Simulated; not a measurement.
A set of 12 reactions (isomerisation), with CCSD(T)/CBS values in kJ/mol:

| reaction | ΔE |
| --- | --- |
| `F[C@@H]([SiH3])[C@@H](F)Cl` → `FC[SiH](F)CCl` | -243.4 |
| `C[CH](C)[AlH][NH2]` → `C[CH2][AlH][CH2]N` | 152.8 |
| `FC1C=NC1` → `N=C1CC1F` | 49.8 |
| `CC([SiH3])CO` → `CCC[SiH2]O` | -175.7 |
| `C=C(C)CC(C)(C)C` → `C=C(C)C(CC)CC` | 3.7 |
| `C#C/C=C/C` → `C#CC1CC1` | 39.7 |
| `CSC#N` → `SC1=NC1` | 146.5 |
| `BC1(C)[SiH2]C1=N` → `BC(=C)N1C[SiH2]1` | -2.4 |
| `[CH3][Sn][OH]` → `[CH2]1[O][SnH2]1` | 252.0 |
| `CB[Se][AlH][SH]` → `B[Se][CH2][AlH][SH]` | 150.1 |
| `CB(N)C[SiH3]` → `CBN[SiH2]C` | -35.5 |
| `BC1(C)[SiH2]C1=N` → `BC(C)([SiH3])C#N` | -122.6 |

Program: an electronic-structure code. Geometries: PBE0-D4/def2-TZVP. ΔE: electronic, gas phase. CBS: MP2 limit from def2 TZ/QZ plus the TZ coupled-cluster correction, frozen cores. Functionals use def2-TZVPP. B3LYP here is the variant with VWN-RPA as its local correlation; programs differ in this. def2 core potentials past Kr. For Se, Sn outer-core shells are correlated without core-valence functions, which leaves a few kJ/mol of doubt a bond. Scalar relativity is left out up to krypton. Each species was taken in one conformer, which may not be the lowest. Close contacts that the SMILES don't draw, and that count in the energies: H···Al 1.94 Å in `CB[Se][AlH][SH]`.

Q: Give the mean, mean absolute and largest difference (level minus CCSD(T)/CBS, kJ/mol) for: PBE-D4, PBE0-D4, B3LYP-D4, ωB97M-V, PBE, r2SCAN, PBE0, MP2/def2-TZVPP, SCS-MP2/def2-TZVPP, CCSD/def2-TZVPP, CCSD(T)/def2-TZVPP, SCS-MP2/def2-QZVPP, HF/CBS(def2), MP2/CBS(def2). (An estimate is asked.)

A: The calculation gave: 
| level | mean | mean absolute | largest |
| --- | --- | --- | --- |
| PBE-D4 | 2.1 | 16.4 | 48.4 |
| PBE0-D4 | 0.4 | 12.2 | 33.8 |
| B3LYP-D4 | -1.5 | 5.9 | -15.3 |
| ωB97M-V | -0.4 | 4.3 | -8.2 |
| PBE | 1.9 | 16.6 | 48.3 |
| r2SCAN | -0.2 | 10.3 | 29.1 |
| PBE0 | 0.3 | 12.5 | 33.8 |
| MP2/def2-TZVPP | -1.1 | 4.3 | -11.0 |
| SCS-MP2/def2-TZVPP | -2.1 | 5.0 | -25.3 |
| CCSD/def2-TZVPP | -1.4 | 3.8 | -17.8 |
| CCSD(T)/def2-TZVPP | -0.4 | 3.2 | -8.8 |
| SCS-MP2/def2-QZVPP | -2.2 | 5.6 | -21.3 |
| HF/CBS(def2) | -7.1 | 16.8 | -66.5 |
| MP2/CBS(def2) | -0.7 | 5.3 | 11.2 |

The largest T1 diagnostic in the set is 0.019, for `[CH2]1[O][SnH2]1` (customary mark 0.02).

CCSD(T)/CBS is a level of theory with its own doubt, and the functionals carry their triple-zeta basis error, so these figures describe this set and don't rank the functionals.

Wall-clock times of runs on species here (7 to 24 atoms): PBE-D4/def2-TZVPP single point (23 runs), 1.4 to 7 s each on 2 to 4 threads, plus one NVIDIA H100 GPU for 3 of the runs; B97M-V/def2-TZVPP single point (16 runs), 3.7 to 13 s each on 2 to 4 threads, plus one NVIDIA H100 GPU for 3 of the runs; MP2/def2-QZVPP single point (22 runs), 11 to 44 s each on 2 to 4 threads, plus one NVIDIA H100 GPU for 3 of the runs; CCSD(T)/def2-TZVPP single point (23 runs), 4.6 s to 18 min each on 2 to 4 threads, plus one NVIDIA H100 GPU for 4 of the runs. They ran on various AMD EPYC, Arm Neoverse and Intel Xeon processors (where recorded). Some hosts and some GPUs were shared, so the times are rough. The program was a development build.
